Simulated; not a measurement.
Consider the redistribution: `O[SiH](O)[GeH3]` + `B[CH2][GaH2]` → `O[SiH]([GeH3])[CH2][GaH2]` + `BO`.

Calculated with an electronic-structure code (gas phase, PBE0-D4/def2-TZVP geometries, no zero-point term in ΔE). CBS: MP2 limit from def2 TZ/QZ plus the TZ coupled-cluster correction, frozen cores. This one scheme is used for every species. For Ga, Ge outer-core shells are correlated without core-valence functions, which leaves a few kJ/mol of doubt a bond. Scalar relativity is left out up to krypton. One conformer a species, not always the lowest. Close contacts that the SMILES don't draw, and that count in the energies: Ga···O 2.24 Å in `O[SiH]([GeH3])[CH2][GaH2]`.

`O[SiH](O)[GeH3]`:

Z-matrix (Å, degrees):
```
Si
O 1 1.644
Ge 1 2.390 2 109.6
O 1 1.644 2 113.8 3 -123.1
H 1 1.477 2 105.1 3 122.5
H 2 0.958 1 119.0 3 42.4
H 3 1.538 1 112.0 2 56.5
H 3 1.545 1 109.8 2 -62.5
H 3 1.538 1 112.0 2 178.5
H 4 0.958 1 119.0 2 80.5
```

`B[CH2][GaH2]`:

Z-matrix (Å, degrees):
```
C
Ga 1 2.011
B 1 1.513 2 101.7
H 1 1.090 2 104.3 3 123.1
H 1 1.095 2 100.6 3 -119.7
H 2 1.567 1 119.2 3 77.0
H 2 1.567 1 118.2 3 -107.0
H 3 1.200 1 120.8 2 91.1
H 3 1.200 1 120.6 2 -83.7
```

`O[SiH]([GeH3])[CH2][GaH2]`:

```xyz
14

O    -0.619   -0.046   -1.439
Si    0.672   -0.386   -0.378
Ge    1.653    1.667    0.333
C    -0.318   -1.293    0.874
Ga   -2.102   -0.895    0.003
H    -0.576    0.581   -2.162
H     1.677   -1.181   -1.140
H     1.965    2.576   -0.872
H     0.701    2.432    1.269
H     2.971    1.409    1.083
H    -0.100   -2.361    0.909
H    -0.250   -0.872    1.878
H    -2.801   -2.020   -0.839
H    -2.875    0.389    0.480
```

`BO`:

Z-matrix (Å, degrees):
```
B
O 1 1.348
H 1 1.196 2 116.8
H 1 1.202 2 120.7 3 -180.0
H 2 0.961 1 113.5 3 180.0
```

```csv
species,CCSD(T)/CBS(def2) energy (Eh)
`O[SiH](O)[GeH3]`,-2519.24257
`B[CH2][GaH2]`,-1990.36717
`O[SiH]([GeH3])[CH2][GaH2]`,-4407.82293
`BO`,-101.80414
```

**Question.** Work out ΔE.

**Answer.** ΔE = (-4407.82293) + (-101.80414) − (-2519.24257) − (-1990.36717) = -0.01733 Eh = -45.5 kJ/mol.

Largest T1 diagnostic among the species: 0.014.

From BLYP to BHLYP (50 % exact exchange), in def2-TZVPP and without D4, ΔE moves by −5.7 kJ/mol. At CCSD(T), def2-SVP lies −43.3 kJ/mol from the extrapolated value and def2-TZVPP −4.0 kJ/mol. The D4 term adds −10.1 kJ/mol with B3LYP and −5.8 kJ/mol with PBE0; it sums over pairs of atoms, weighted by their polarisabilities, and B3LYP, whose exchange is more repulsive, gets the larger term.

B3LYP here is the variant with VWN-RPA as its local correlation; programs differ in this.

Wall times of runs on species here (5 to 14 atoms): PBE0-D4/def2-TZVPP single point (4 runs), 0.65 to 4.2 s each on 2 to 4 threads, plus one NVIDIA H100 GPU for one of the runs; CCSD(T)/def2-SVP single point (4 runs), 0.3 to 11 s each on 2 to 4 threads, plus one NVIDIA H100 GPU for one of the runs; PBE0-D4/def2-TZVP relaxation (4 runs), 3.9 to 50 s each on 2 to 4 threads, plus one NVIDIA H100 GPU for one of the runs; CCSD(T)/def2-TZVPP single point (4 runs), 2.5 s to 2.4 min each on 2 to 4 threads, plus one NVIDIA H100 GPU for one of the runs; PBE0-D4/def2-TZVP vibrational analysis (4 runs), 13 s to 2.7 min each on 2 to 4 threads, plus one NVIDIA H100 GPU for one of the runs. They ran on various AMD EPYC and Arm Neoverse processors (where recorded). Some hosts and some GPUs were shared, so the times are rough. The program was a development build.
